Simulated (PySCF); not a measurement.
Gas-phase reaction: 3 GeH3F + ClF → GeH3Cl + 2 GeF2 + 3 H2

Method: PySCF energies plus ideal-gas RRHO corrections (1 bar). † marks an energy on the PBE0/def2-TZVP geometry and frequencies; other levels use their own. MP2 freezes the core. 6-31G* has spherical d functions here. All species are closed-shell singlets. Ge: all electrons, no relativistic terms. MP2 isn't extrapolated to the basis-set limit; its ΔH°(298 K) is -334.9 kJ in def2-SVP and -356.7 kJ in def2-TZVPP. The harmonic model lacks anharmonicity and excited electronic states, which grow with temperature; levels with a mode under 35 cm⁻¹ are left out.

```tsv
level	ΔE electronic, kJ	ΔH°(298 K), kJ	ΔS°(298 K), J/K	ΔG°(800 K), kJ
HF/6-31G*	-298	-324	223	-514
MP2/def2-TZVPP†	-333	-357	224	-545
PBE/def2-SVP	-336	-357	225	-546
PBE0/def2-SVP†	-299	-322	224	-510
PBE0/def2-TZVP	-318	-341	224	-530
r2SCAN/def2-TZVP†	-335	-358	224	-547
ωB97M-V/def2-TZVP†	-351	-374	224	-563
```
ΔH° is lowest at ωB97M-V/def2-TZVP† and highest at PBE0/def2-SVP†. No reference value is set beside these.
